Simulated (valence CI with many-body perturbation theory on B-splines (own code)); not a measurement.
**Level structure of Lr XCIX**

Calculated by relativistic CI+MBPT: three valence electrons over a frozen Dirac-Fock core [He], a basis of 9 s, 9 p, 8 d, 6 f, 3 g, 1 h functions for each j, with the one-electron correlation potential Σ1 (screened to all orders), the two-electron term Σ2, the three-electron term Σ3, Breit, model QED; selected single and double excitations, second order for the rest, scaled by the run's own slope (own B-spline code, finite nucleus).

The last digits are not significant, and no measured levels were compared; by estimate large intervals hold to a few tenths of a per cent, small ones and those within an open d or f shell to about a per cent.

Levels 1 to 43 of 43, with energies above the lowest level, (2s^2 2p1/2) J=1/2. "Leading %" is the weight of the configuration and term that name the level; weights of strongly mixed levels are sums over their largest components and can fall short, so below about 35 % the name and the second component can differ from the true leading terms, or belong to a minority configuration. In the jj column 3d3/2^4 stands for four electrons in 3d with j = 3/2. Lifetimes count E1, E2, E3, M1 and M2 decay at the calculated energies, and are blank where another channel may lead or the interval is too uncertain; long ones can be off by a factor of two.

```tsv
No.	Configuration	Term	J	E (× 10³ cm⁻¹)	Leading %	Lifetime	Second component	Leading jj
1	2s²2p	²P°	1/2	0.00	100			2s^2 2p1/2 (100 %)
2	2s2p²	⁴P	1/2	3965.1	46	16.9 ps	33 % 2s2p² ²S	2s 2p1/2^2 (100 %)
3	2s²2p	²P°	3/2	58443	99	259 fs		2s^2 2p3/2 (99 %)
4	2s2p²	⁴P	3/2	61191	89	172 fs	8 % 2s2p² ²D	2s 2p1/2 2p3/2 (100 %)
5	2s2p²	²D	5/2	61515	66	13.8 ps	34 % 2s2p² ⁴P	2s 2p1/2 2p3/2 (100 %)
6	2s2p²	²D	3/2	62556	60	2.30 fs	40 % 2s2p² ²P	2s 2p1/2 2p3/2 (100 %)
7	2s2p²	²P	1/2	62584	67	2.20 fs	33 % 2s2p² ⁴P	2s 2p1/2 2p3/2 (100 %)
8	2p³	²P°	3/2	66566	50	3.06 fs	27 % 2p³ ²D°	2p1/2^2 2p3/2 (99 %)
9	2s2p²	⁴P	5/2	119820	66	9.27 fs	34 % 2s2p² ²D	2s 2p3/2^2 (100 %)
10	2s2p²	²S	1/2	121260	67	2.87 fs	21 % 2s2p² ⁴P	2s 2p3/2^2 (100 %)
11	2s2p²	²P	3/2	121280	57	1.48 fs	33 % 2s2p² ²D	2s 2p3/2^2 (100 %)
12	2p³	⁴S°	3/2	124310	56	1.50 fs	44 % 2p³ ²D°	2p1/2 2p3/2^2 (100 %)
13	2p³	²D°	5/2	124440	100	1.54 fs		2p1/2 2p3/2^2 (100 %)
14	2p³	²P°	1/2	125250	100	1.46 fs		2p1/2 2p3/2^2 (100 %)
15	2p³	²P°	3/2	183430	50	1.00 fs	28 % 2p³ ²D°	2p3/2^3 (100 %)
16	2s²3s	²S	1/2	196310	98	587 as		2s^2 3s (98 %)
17	2s²3p	²P°	1/2	197520	97	14.4 fs		2s^2 3p1/2 (97 %)
18	2s2p3s	⁴P°	1/2	198900	86	645 as	13 % 2s2p3s ²P°	2s 2p1/2 3s (99 %)
19	2s2p3s	⁴P°	3/2	199160	57	593 as	43 % 2s2p3s ²P°	2s 2p1/2 3s (100 %)
20	2s2p3s	²P°	1/2	199670	96	691 as		2s 2p1/2 3s (99 %)
21	2s2p3p	⁴D	1/2	199900	72	1.02 fs	22 % 2s2p3p ²P	2s 2p1/2 3p1/2 (100 %)
22	2s2p3p	⁴D	3/2	200150	38	402 as	36 % 2s2p3p ²D	2s 2p1/2 3p1/2 (100 %)
23	2s2p3p	⁴P	1/2	200930	44	666 as	32 % 2s2p3p ²S	2s 2p1/2 3p1/2 (99 %)
24	2p²3s	⁴P	1/2	203490	44	713 as	32 % 2p²3s ²S	2p1/2^2 3s (98 %)
25	2p²3p	²P°	1/2	204380	48	264 as	37 % 2p²3p ⁴D°	2p1/2^2 3p1/2 (98 %)
26	2s²3p	²P°	3/2	214800	99	9.43 fs		2s^2 3p3/2 (99 %)
27	2s²3d	²D	3/2	215460	98	127 as		2s^2 3d3/2 (98 %)
28	2s2p3p	⁴P	3/2	217370	32	2.02 fs	26 % 2s2p3p ⁴D	2s 2p1/2 3p3/2 (100 %)
29	2s2p3p	²D	5/2	217660	43	10.0 fs	40 % 2s2p3p ⁴D	2s 2p1/2 3p3/2 (100 %)
30	2s2p3p	²D	3/2	217750	42	930 as	26 % 2s2p3p ²P	2s 2p1/2 3p3/2 (100 %)
31	2s2p3p	²P	1/2	217780	45	555 as	22 % 2s2p3p ²S	2s 2p1/2 3p3/2 (100 %)
32	2s2p3d	⁴F°	3/2	217930	66	452 as	15 % 2s2p3d ²D°	2s 2p1/2 3d3/2 (100 %)
33	2s2p3d	²F°	5/2	218220	39	845 as	35 % 2s2p3d ⁴F°	2s 2p1/2 3d3/2 (100 %)
34	2s2p3d	²P°	3/2	218380	30	112 as	26 % 2s2p3d ²D°	2s 2p1/2 3d3/2 (100 %)
35	2s2p3d	⁴D°	1/2	218430	51	104 as	43 % 2s2p3d ²P°	2s 2p1/2 3d3/2 (100 %)
36	2s²3d	²D	5/2	219370	98	160 as		2s^2 3d5/2 (98 %)
37	2p²3p	²P°	3/2	221780	34	667 as	17 % 2p²3p ⁴D°	2p1/2^2 3p3/2 (91 %)
38	2s2p3d	⁴P°	5/2	221870	32	160 as	31 % 2s2p3d ⁴D°	2s 2p1/2 3d5/2 (100 %)
39	2s2p3d	²F°	7/2	222160	43	161 as	34 % 2s2p3d ⁴F°	2s 2p1/2 3d5/2 (100 %)
40	2s2p3d	²F°	5/2	222290	43	159 as	28 % 2s2p3d ²D°	2s 2p1/2 3d5/2 (100 %)
41	2p²3d	²D	3/2	222330	44	796 as	31 % 2p²3d ⁴F	2p1/2^2 3d3/2 (99 %)
42	2s2p3d	²P°	3/2	222380	36	168 as	27 % 2s2p3d ²D°	2s 2p1/2 3d5/2 (92 %)
43	2p²3d	²D	5/2	226300	38	160 as	17 % 2p²3d ⁴D	2p1/2^2 3d5/2 (99 %)
```

The ionisation energy to 2s² ¹S0 of the next ion comes out as 42271 eV (NIST: 42300 ± 500 eV (theoretical)). All 43 levels together are meant to be complete up to 226500 × 10³ cm⁻¹.

Run time: the run behind this took 16 s of wall time on one thread of Arm Neoverse N1. The host was shared, so the time is rough.
